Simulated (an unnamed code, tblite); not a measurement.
Forces on Nb₃C₃ at its PBE0-D4/def2-SVP geometry. The state is a doublet with charge 0.

In the def2 sets Nb takes a core potential; there is no spin–orbit coupling. The xTB rows come from tblite. Another isomer (doublet) lies 2.87 eV lower at PBE0-D4/def2-TZVP; other spin states weren't run for this one.

GFN1-xTB (tblite), largest force 36.70 eV/Å:

```xyz
6
positions Å, forces eV/Å
Nb   -1.239   -2.372   -0.116  -28.891  -20.743   -6.844
Nb   -1.350    0.420   -0.486   -4.790    0.082   -1.557
Nb    0.465   -1.131    0.286   30.799   18.399    7.741
C     1.485    1.073    0.351   -2.433   -0.401   -0.738
C     0.547    0.920   -0.724    2.191    1.506    2.146
C     0.091    1.090    0.689    3.125    1.158   -0.748
```

GFN2-xTB (tblite), largest force 27.07 eV/Å:

```
Nb -20.119 -14.168 -4.799
Nb -8.173 1.289 -2.794
Nb 24.321 9.834 6.675
C -1.588 -0.606 -0.440
C 2.597 1.894 1.245
C 2.962 1.758 0.113
```

PBE-D4/def2-TZVP (unnamed code), largest force 1.20 eV/Å:

```
Nb -0.265 0.225 -0.113
Nb -1.107 -0.327 -0.318
Nb 0.668 -0.295 0.251
C 0.631 0.006 0.203
C 0.187 0.140 -0.475
C -0.113 0.251 0.452
```

Wall time with 6 atoms in the input: PBE-D4/def2-TZVP single point in the unnamed code, 9.5 s on 4 threads, on Arm Neoverse V2. The hosts were shared, and the unnamed code was a development build.
